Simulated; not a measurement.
Polarisability of neutral uranium, [Rn] 5f3 6d1 7s2, at imaginary frequency. Calculated with a radial shooting solver on a logarithmic mesh with Libxc functionals: scalar-relativistic Kohn-Sham, PBE, spin-polarised, spherical densities, finite nucleus; open shells are filled with parallel spins first (spin-orbit coupling, left out, can overturn this in heavy ions); Fermi nuclear charge, rms radius 5.8571 fm. Response by self-consistent Sternheimer equations with the Hartree and adiabatic LDA kernel, the relativistic mass of each level held fixed and spin-orbit coupling left out.

w (hartree),alpha1(iw) (bohr^3)
0.00266,152.6
0.0143,150.4
0.0360,140.2
0.0697,117.8
0.118,87.41
0.186,58.39
0.280,37.02
0.413,23.30
0.605,14.77
0.892,9.283
1.35,5.555
2.12,3.028
3.59,1.430
6.94,0.5214
17.5,0.1157

Static values: alpha1 = 152.7 bohr^3 (22.63 angstrom^3; uncoupled 307.1). Recommended static value: 129 bohr^3 (Schwerdtfeger and Nagle, 2023 table).

Timing: the run behind this took 3.4 s of wall time on one thread (processor not recorded).
